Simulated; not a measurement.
Reactions of C2H10OSi2, SMILES `O[SiH2]CC[SiH3]`.

Computed with an electronic-structure code on PBE0-D4/def2-TZVP structures; ΔE is electronic, products minus reactants. CCSD(T)/CBS adds triple-zeta CCSD(T) − MP2 to the extrapolated MP2 energy (def2 sets, frozen cores). This one scheme is used for every species. Double bonds are as drawn, so ΔE can hold a change between cis and trans. DFT in def2-TZVPP. For As, Br, Ga, Ge outer-core shells are correlated without core-valence functions, which leaves a few kJ/mol of doubt a bond. Scalar relativity is left out up to krypton. One conformer a species, not always the lowest.

```tsv
reaction	r2SCAN-D4 (kJ/mol)	HF/CBS(def2) (kJ/mol)	PBE-D4 (kJ/mol)
`O[SiH2]CC[SiH3]` + `CF` → `FCCC[SiH3]` + `O[SiH3]`	21	6	25
`O[SiH2]CC[SiH3]` + `B[AsH2]` → `B[AsH]C[SiH3]` + `C[SiH2]O`	-34	-32	-32
`O[SiH2]CC[SiH3]` + `F[SiH2]O[SiH3]` → `F[SiH2]O[SiH2][SiH3]` + `CC[SiH2]O`	-10	-3	-16
`O[SiH2]CC[SiH3]` + `ClCBr` → `[SiH3]C(Cl)Br` + `CC[SiH2]O`	-1	-4	1
`O[SiH2]CC[SiH3]` + `CN[SiH2]F` → `CN([SiH2]O)[SiH2]F` + `CC[SiH3]`	-76	-86	-69
`O[SiH2]CC[SiH3]` + `[CH3][Ge][OH]` → `[CH3][Ge][O][SiH3]` + `CC[SiH2]O`	-104	-139	-90
`O[SiH2]CC[SiH3]` + `[NH2][GaH][OH]` → `[NH2][GaH][O][SiH2]O` + `CC[SiH3]`	-141	-167	-127
`O[SiH2]CC[SiH3]` + `C/N=C\N` → `C/N=C/N[SiH3]` + `CC[SiH2]O`	-70	-91	-62
`O[SiH2]CC[SiH3]` + GeH₄ → `O[SiH2][CH2][GeH3]` + `C[SiH3]`	-52	-57	-46
```

Task: Give the CCSD(T)/CBS values in the same order. (Estimate.)

Result: the program gave: 20, -36, -4, -5, -79, -108, -141, -73, -55 kJ/mol.

Largest T1 diagnostic: 0.014, for `[CH3][Ge][OH]`.

Wall times of runs on species here (5 to 15 atoms): PBE-D4/def2-TZVPP single point (24 runs), 0.7 to 5.5 s each on 2 to 4 threads, plus one NVIDIA H100 GPU for 2 of the runs; PBE0-D4/def2-TZVP vibrational analysis (18 runs), 7.5 s to 7.9 min each on 2 to 4 threads, plus one NVIDIA H100 GPU for 2 of the runs. They ran on various AMD EPYC, Arm Neoverse and Intel Xeon processors (where recorded). Some hosts and some GPUs were shared, and the program was a development build.
